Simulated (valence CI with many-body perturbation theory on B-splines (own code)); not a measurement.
E1 transitions of Th LXXVII

Computed by valence CI with perturbative core correlation (CI+MBPT): four valence electrons over a frozen Dirac-Fock core [Ne], a basis of 11 s, 11 p, 9 d, 7 f, 5 g, 2 h, 1 i functions for each j, with the one-electron correlation potential Σ1 (screened to all orders), the two-electron term Σ2, the three-electron term Σ3, Breit, model QED; selected single and double excitations, second order for the rest (own B-spline code, finite nucleus).

No measured spectrum was set against this ion. As an estimate, large intervals hold to a few tenths of a per cent, small ones and those within an open d or f shell to about a per cent.

Lines 101 to 150 of 275 in falling wavelength, among levels below 2734.8 eV, chosen from the strongest by gf and those to the six lowest levels. Wavelengths and rates use the calculated energies. Electric multipoles are in the length gauge, E1 and E2 with the static RPA response of the core. Weak lines are less certain than strong ones. Lines between different terms over intervals too small for the method are left out, as are lines whose strength nearly cancels. The highest levels of a list are the least certain.

Levels are named by their leading jj configuration (3d3/2^4 stands for four electrons in 3d with j = 3/2), which in mixed levels can hold well under half, so a name can repeat and another be missing. Letters in brackets count levels of one name in rising energy.

```csv
λ vac (Å),Upper,Lower,A (s⁻¹),S (a.u.)
24.13,(3s 3p1/2 3p3/2 3d5/2) J=1 [b],(3s 3p1/2 3p3/2^2) J=0,4.98e+11,1.04e-02
23.94,(3s^2 3d3/2 3d5/2) J=4,(3s^2 3p3/2 3d3/2) J=3,8.65e+11,5.27e-02
23.91,(3s^2 3p3/2 3d5/2) J=3,(3s^2 3p3/2^2) J=2,1.52e+12,7.19e-02
23.73,(3s 3p1/2 3p3/2 3d5/2) J=4 [c],(3s 3p1/2 3p3/2^2) J=3,6.37e+11,3.78e-02
23.58,(3s 3p1/2 3p3/2 3d5/2) J=3 [b],(3s 3p1/2 3p3/2^2) J=2 [a],1.63e+11,7.38e-03
23.52,(3s 3p1/2^2 3d5/2) J=2,(3s 3p1/2^2 3p3/2) J=2,1.19e+11,3.82e-03
23.49,(3s 3p1/2 3p3/2 3d5/2) J=1 [a],(3s 3p1/2 3p3/2^2) J=2 [a],1.18e+11,2.26e-03
23.27,(3s^2 3p3/2 3d5/2) J=1,(3s^2 3p3/2^2) J=2,1.26e+11,2.35e-03
22.85,(3s 3p1/2 3p3/2 3d5/2) J=3 [d],(3s 3p1/2 3p3/2^2) J=3,8.14e+10,3.36e-03
22.79,(3s 3p1/2 3p3/2 3d5/2) J=3 [c],(3s 3p1/2 3p3/2^2) J=2 [a],2.06e+11,8.44e-03
18.79,(3s^2 3p3/2^2) J=2,(3s^2 3p1/2 3d3/2) J=2,9.21e+08,1.51e-05
18.37,(3s^2 3p3/2^2) J=2,(3s 3p1/2^2 3p3/2) J=1,9.30e+09,1.42e-04
17.69,(3s^2 3p3/2^2) J=0,(3s 3p1/2^2 3p3/2) J=1,8.17e+09,2.23e-05
17.55,(3s^2 3p3/2^2) J=2,(3s 3p1/2^2 3p3/2) J=2,3.24e+09,4.32e-05
11.01,(3s 3p1/2 3p3/2 3d3/2) J=2 [a],(3s^2 3p1/2 3d3/2) J=2,1.80e+11,5.94e-04
10.97,(3s 3p1/2 3p3/2^2) J=2 [a],(3s^2 3p1/2 3p3/2) J=2,6.04e+10,1.97e-04
10.94,(3s 3p1/2 3p3/2 3d5/2) J=2 [a],(3s^2 3p1/2 3d5/2) J=2,1.42e+12,4.59e-03
10.92,(3s 3p1/2 3p3/2 3d3/2) J=1 [a],(3s^2 3p1/2 3d3/2) J=2,1.32e+11,2.55e-04
10.87,(3s 3p1/2 3p3/2 3d3/2) J=2 [a],(3s 3p1/2^2 3p3/2) J=1,5.48e+11,1.73e-03
10.86,(3s 3p1/2 3p3/2^2) J=2 [a],(3s^2 3p1/2 3p3/2) J=1,2.83e+12,8.94e-03
10.85,(3s 3p1/2 3p3/2 3d3/2) J=3 [a],(3s^2 3p1/2 3d3/2) J=2,1.36e+11,5.99e-04
10.85,(3s 3p1/2 3p3/2 3d3/2) J=2 [c],(3s^2 3p1/2 3d3/2) J=1,6.42e+11,2.02e-03
10.80,(3s 3p1/2 3p3/2 3d3/2) J=0 [a],(3s 3p1/2^2 3p3/2) J=1,1.80e+11,1.12e-04
10.78,(3s 3p1/2 3p3/2 3d3/2) J=1 [a],(3s 3p1/2^2 3p3/2) J=1,3.94e+06,7.29e-09
10.73,(3s 3p1/2 3p3/2^2) J=3,(3s^2 3p1/2 3p3/2) J=2,2.01e+12,8.60e-03
10.73,(3s 3p1/2 3p3/2 3d5/2) J=3 [b],(3s^2 3p1/2 3d5/2) J=3,1.46e+12,6.23e-03
10.70,(3p1/2^2 3p3/2^2) J=2,(3s^2 3p1/2 3d3/2) J=2,2.82e+11,8.52e-04
10.68,(3s 3p1/2 3p3/2 3d5/2) J=4 [b],(3s^2 3p1/2 3d5/2) J=3,8.17e+11,4.42e-03
10.68,(3s 3p1/2 3d3/2^2) J=2 [a],(3s 3p1/2^2 3d3/2) J=2,6.96e+11,2.09e-03
10.64,(3s 3p1/2 3p3/2 3d5/2) J=2 [b],(3s^2 3p1/2 3d5/2) J=3,1.78e+12,5.29e-03
10.58,(3s 3p1/2 3p3/2 3d3/2) J=2 [a],(3s 3p1/2^2 3p3/2) J=2,7.19e+10,2.10e-04
10.56,(3s 3p1/2 3p3/2 3d5/2) J=3 [c],(3s^2 3p1/2 3d5/2) J=3,4.69e+11,1.91e-03
10.56,(3p1/2^2 3p3/2^2) J=2,(3s 3p1/2^2 3p3/2) J=1,3.84e+12,1.11e-02
10.55,(3s 3p1/2 3p3/2 3d3/2) J=2 [d],(3s^2 3p1/2 3d3/2) J=1,8.34e+12,2.42e-02
10.54,(3s 3p1/2 3p3/2 3d5/2) J=3 [c],(3s^2 3p1/2 3d5/2) J=2,8.56e+12,3.46e-02
10.53,(3s 3p1/2 3p3/2 3d5/2) J=4 [c],(3s^2 3p1/2 3d5/2) J=3,5.31e+12,2.75e-02
10.52,(3s 3p1/2 3p3/2 3d3/2) J=1 [d],(3s^2 3p1/2 3d3/2) J=1,3.06e+12,5.28e-03
10.52,(3s 3p1/2 3p3/2^2) J=0,(3s^2 3p1/2 3p3/2) J=1,3.34e+12,1.92e-03
10.49,(3s 3p1/2 3p3/2 3d3/2) J=1 [a],(3s 3p1/2^2 3p3/2) J=2,2.05e+11,3.50e-04
10.49,(3s 3p1/2 3p3/2 3d3/2) J=2 [b],(3s^2 3p1/2 3d3/2) J=2,4.60e+12,1.31e-02
10.48,(3s 3p1/2 3p3/2 3d3/2) J=0 [b],(3s^2 3p1/2 3d3/2) J=1,6.13e+12,3.49e-03
10.48,(3s 3p1/2 3p3/2 3d5/2) J=1 [b],(3s^2 3p1/2 3d5/2) J=2,3.19e+12,5.43e-03
10.47,(3s 3p1/2 3p3/2^2) J=2 [b],(3s^2 3p1/2 3p3/2) J=2,6.20e+12,1.76e-02
10.44,(3s 3p1/2 3p3/2^2) J=1 [a],(3s^2 3p1/2 3p3/2) J=2,1.09e+10,1.84e-05
10.44,(3s 3p1/2^2 3p3/2) J=1,(3s^2 3p1/2^2) J=0,3.15e+12,5.31e-03
10.43,(3p1/2^2 3p3/2 3d3/2) J=3,(3s 3p1/2^2 3d3/2) J=2,2.75e+12,1.08e-02
10.42,(3s 3p1/2 3p3/2 3d3/2) J=3 [a],(3s 3p1/2^2 3p3/2) J=2,2.38e+11,9.32e-04
10.41,(3p1/2^2 3p3/2 3d3/2) J=1,(3s 3p1/2^2 3d3/2) J=2,1.67e+12,2.79e-03
10.40,(3p1/2^2 3p3/2 3d3/2) J=0,(3s 3p1/2^2 3d3/2) J=1,2.34e+12,1.30e-03
10.39,(3s 3p1/2 3p3/2 3d3/2) J=3 [b],(3s^2 3p1/2 3d3/2) J=2,2.48e+12,9.62e-03
```

Cost: the run behind this needed 3.4 min (wall time) on one thread of Arm Neoverse V1. The host was shared with other jobs.
